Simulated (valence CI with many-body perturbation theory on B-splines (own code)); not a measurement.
# E1 transitions of Fr LXXXI

Calculated by configuration interaction combined with many-body perturbation theory (CI+MBPT): five valence electrons over a frozen Dirac-Fock core [He], a basis of 11 s, 11 p, 10 d, 8 f, 5 g, 2 h functions for each j, with the one-electron correlation potential Σ1, the two-electron term Σ2, the three-electron term Σ3, Breit, model QED; selected CI, second order for the rest, scaled by the run's own slope (own B-spline code, finite nucleus).

The last digits are not significant, and no measured levels were compared; by estimate large intervals hold to a few tenths of a per cent, small ones and those within an open d or f shell to about a per cent. Among the levels kept, up to 7900 cm⁻¹ of a level comes from second order outside the variational space, and about a tenth of that is noise between levels of different J, which matters for small intervals.

Lines 151 to 200 of 600 in falling wavelength, among levels below 1487.8 Ry, chosen from the strongest by gf and those to the six lowest levels. Wavelengths and rates use the calculated energies. Electric multipoles are in the length gauge, E1 and E2 with the static RPA response of the core. Weak lines are less certain than strong ones. Lines between different terms over intervals too small for the method are left out, as are lines whose strength nearly cancels. The highest levels of a list are the least certain.

Levels are named by their leading jj configuration (3d3/2^4 stands for four electrons in 3d with j = 3/2), which in mixed levels can hold well under half, so a name can repeat and another be missing. Letters in brackets count levels of one name in rising energy.

```tsv
λ vac (Å)	Upper	Lower	A (s⁻¹)	S (a.u.) with core polarisation	S without
11.96	(2s 2p1/2 2p3/2^2 3p3/2) J=5/2 [e]	(2s 2p1/2 2p3/2^2 3s) J=3/2 [d]	1.20e+12	6.09e-03	6.09e-03
11.96	(2s 2p1/2^2 2p3/2 3p3/2) J=3/2 [b]	(2s 2p1/2^2 2p3/2 3s) J=3/2 [b]	3.51e+12	1.19e-02	1.19e-02
11.94	(2s^2 2p1/2^2 3p3/2) J=3/2	(2s^2 2p1/2^2 3s) J=1/2	8.03e+12	2.70e-02	2.70e-02
11.94	(2s 2p1/2 2p3/2^2 3p3/2) J=3/2 [e]	(2s 2p1/2 2p3/2^2 3s) J=3/2 [b]	2.21e+12	7.42e-03	7.42e-03
11.92	(2s^2 2p1/2 2p3/2 3p3/2) J=3/2 [b]	(2s^2 2p1/2 2p3/2 3s) J=3/2 [b]	2.46e+12	8.24e-03	8.24e-03
11.90	(2s 2p1/2^2 2p3/2 3p3/2) J=3/2 [a]	(2s 2p1/2^2 2p3/2 3s) J=5/2	1.56e+12	5.18e-03	5.18e-03
11.90	(2s 2p1/2 2p3/2^2 3p3/2) J=5/2 [b]	(2s 2p1/2 2p3/2^2 3s) J=5/2 [b]	5.13e+12	2.56e-02	2.56e-02
11.89	(2s 2p1/2 2p3/2^2 3p3/2) J=5/2 [e]	(2s 2p1/2 2p3/2^2 3s) J=3/2 [b]	4.47e+12	2.22e-02	2.22e-02
11.82	(2s^2 2p1/2 2p3/2 3p3/2) J=5/2 [b]	(2s^2 2p1/2 2p3/2 3s) J=3/2 [b]	4.07e+12	1.99e-02	1.99e-02
11.82	(2s 2p1/2^2 2p3/2 3p3/2) J=3/2 [b]	(2s 2p1/2^2 2p3/2 3s) J=1/2	4.55e+12	1.48e-02	1.48e-02
11.75	(2s 2p1/2^2 2p3/2 3p3/2) J=1/2 [b]	(2s 2p1/2^2 2p3/2 3s) J=1/2	6.54e+12	1.05e-02	1.05e-02
11.75	(2s^2 2p1/2 2p3/2 3p3/2) J=3/2 [b]	(2s^2 2p1/2 2p3/2 3s) J=1/2	2.52e+12	8.08e-03	8.08e-03
11.72	(2s^2 2p1/2 2p3/2 3p3/2) J=5/2 [b]	(2s^2 2p1/2 2p3/2 3s) J=5/2	4.25e+12	2.03e-02	2.03e-02
11.67	(2s 2p1/2 2p3/2^2 3p3/2) J=3/2 [b]	(2s 2p1/2 2p3/2^2 3s) J=3/2 [a]	1.33e+12	4.17e-03	4.17e-03
11.66	(2s 2p1/2^2 2p3/2 3p3/2) J=5/2 [a]	(2s 2p1/2^2 2p3/2 3s) J=5/2	4.41e+12	2.07e-02	2.07e-02
11.61	(2s^2 2p1/2 2p3/2 3p3/2) J=3/2 [b]	(2s^2 2p1/2 2p3/2 3s) J=3/2 [a]	2.81e+12	8.68e-03	8.68e-03
11.59	(2s 2p1/2 2p3/2^2 3p3/2) J=1/2 [d]	(2s 2p1/2 2p3/2^2 3s) J=3/2 [d]	3.05e+12	4.69e-03	4.69e-03
11.56	(2s^2 2p3/2^2 3p3/2) J=3/2 [a]	(2s^2 2p3/2^2 3s) J=3/2	6.32e+12	1.93e-02	1.93e-02
11.54	(2s 2p1/2 2p3/2^2 3p3/2) J=3/2 [f]	(2s 2p1/2 2p3/2^2 3s) J=3/2 [c]	4.87e+12	1.48e-02	1.48e-02
11.50	(2s 2p1/2 2p3/2^2 3p3/2) J=5/2 [b]	(2s 2p1/2 2p3/2^2 3s) J=7/2	2.02e+12	9.11e-03	9.11e-03
11.49	(2s 2p1/2 2p3/2^2 3p3/2) J=1/2 [d]	(2s 2p1/2 2p3/2^2 3s) J=1/2 [b]	4.10e+12	6.14e-03	6.14e-03
11.49	(2s^2 2p1/2 2p3/2 3p3/2) J=1/2 [b]	(2s^2 2p1/2 2p3/2 3s) J=3/2 [b]	7.15e+12	1.07e-02	1.07e-02
11.41	(2s^2 2p3/2^2 3p3/2) J=3/2 [a]	(2s^2 2p3/2^2 3s) J=5/2	1.64e+12	4.82e-03	4.82e-03
6.581	(2s^2 2p1/2^2 5p1/2) J=1/2	(2s^2 2p1/2^2 4d3/2) J=3/2	2.23e+13	6.28e-03	6.28e-03
6.530	(2s^2 2p1/2^2 5s) J=1/2	(2s^2 2p1/2^2 4p3/2) J=3/2	4.45e+13	1.22e-02	1.22e-02
6.278	(2s^2 2p1/2^2 5p3/2) J=3/2	(2s^2 2p1/2^2 4d5/2) J=5/2	1.16e+13	5.65e-03	5.65e-03
6.151	(2s^2 2p1/2^2 5g7/2) J=7/2	(2s^2 2p1/2^2 4f7/2) J=7/2	6.42e+12	5.90e-03	5.90e-03
6.113	(2s^2 2p1/2^2 5g9/2) J=9/2	(2s^2 2p1/2^2 4f7/2) J=7/2	1.82e+14	2.05e-01	2.05e-01
6.031	(2s^2 2p1/2^2 5f5/2) J=5/2	(2s^2 2p1/2^2 4d5/2) J=5/2	7.50e+12	4.87e-03	4.87e-03
6.025	(2s^2 2p1/2^2 5g7/2) J=7/2	(2s^2 2p1/2^2 4f5/2) J=5/2	1.79e+14	1.55e-01	1.55e-01
5.967	(2s^2 2p1/2^2 5f7/2) J=7/2	(2s^2 2p1/2^2 4d5/2) J=5/2	1.11e+14	9.29e-02	9.29e-02
5.810	(2s^2 2p1/2^2 5d3/2) J=3/2	(2s^2 2p1/2^2 4p3/2) J=3/2	1.13e+13	4.36e-03	4.36e-03
5.761	(2s^2 2p1/2^2 5f5/2) J=5/2	(2s^2 2p1/2^2 4d3/2) J=3/2	1.04e+14	5.90e-02	5.90e-02
5.676	(2s^2 2p1/2^2 5d5/2) J=5/2	(2s^2 2p1/2^2 4p3/2) J=3/2	6.02e+13	3.26e-02	3.26e-02
5.460	(2s^2 2p1/2^2 5s) J=1/2	(2s^2 2p1/2^2 4p1/2) J=1/2	1.32e+13	2.12e-03	2.12e-03
5.266	(2s^2 2p1/2^2 5p1/2) J=1/2	(2s^2 2p1/2^2 4s) J=1/2	3.87e+13	5.58e-03	5.57e-03
4.947	(2s^2 2p1/2^2 5d3/2) J=3/2	(2s^2 2p1/2^2 4p1/2) J=1/2	3.93e+13	9.38e-03	9.38e-03
4.878	(2s^2 2p1/2^2 5p3/2) J=3/2	(2s^2 2p1/2^2 4s) J=1/2	1.69e+13	3.88e-03	3.88e-03
3.651	(2s 2p1/2 2p3/2^2 3d5/2) J=9/2 [a]	(2s^2 2p1/2 2p3/2 3d5/2) J=7/2 [a]	1.25e+13	2.99e-03	3.00e-03
3.650	(2s 2p1/2 2p3/2^2 3p3/2) J=7/2 [a]	(2s^2 2p1/2 2p3/2 3p3/2) J=5/2 [a]	1.32e+13	2.54e-03	2.55e-03
3.649	(2s 2p1/2 2p3/2^2 3p3/2) J=7/2 [b]	(2s^2 2p1/2 2p3/2 3p3/2) J=5/2 [b]	1.17e+13	2.25e-03	2.25e-03
3.649	(2s 2p1/2 2p3/2^2 3d5/2) J=9/2 [b]	(2s^2 2p1/2 2p3/2 3d5/2) J=7/2 [b]	7.95e+12	1.91e-03	1.91e-03
3.648	(2s 2p1/2 2p3/2^2 3s) J=5/2 [a]	(2s^2 2p1/2 2p3/2 3s) J=3/2 [a]	1.56e+13	2.24e-03	2.25e-03
3.638	(2s 2p1/2 2p3/2^2 3d3/2) J=5/2 [a]	(2s^2 2p1/2 2p3/2 3d3/2) J=3/2 [a]	1.02e+13	1.45e-03	1.45e-03
3.634	(2s 2p1/2 2p3/2^2 3p1/2) J=5/2 [a]	(2s^2 2p1/2 2p3/2 3p1/2) J=3/2 [a]	1.49e+13	2.12e-03	2.12e-03
3.630	(2s 2p1/2 2p3/2^2 3d3/2) J=7/2 [a]	(2s^2 2p1/2 2p3/2 3d3/2) J=5/2 [a]	1.15e+13	2.16e-03	2.17e-03
3.622	(2s 2p1/2 2p3/2^2 3d5/2) J=11/2	(2s^2 2p1/2 2p3/2 3d5/2) J=9/2	1.31e+13	3.68e-03	3.68e-03
3.619	(2s 2p1/2 2p3/2^2 3s) J=7/2	(2s^2 2p1/2 2p3/2 3s) J=5/2	1.55e+13	2.90e-03	2.90e-03
3.617	(2s 2p1/2 2p3/2^2 3p1/2) J=5/2 [b]	(2s^2 2p1/2 2p3/2 3p1/2) J=3/2 [b]	1.41e+13	1.97e-03	1.97e-03
3.616	(2s 2p1/2 2p3/2^2 3d3/2) J=5/2 [b]	(2s^2 2p1/2 2p3/2 3d3/2) J=3/2 [b]	1.09e+13	1.53e-03	1.53e-03
```

Timing: the calculation behind this needed 2.3 min (wall time) on one thread of Arm Neoverse V1. The host was shared, so the time is rough.
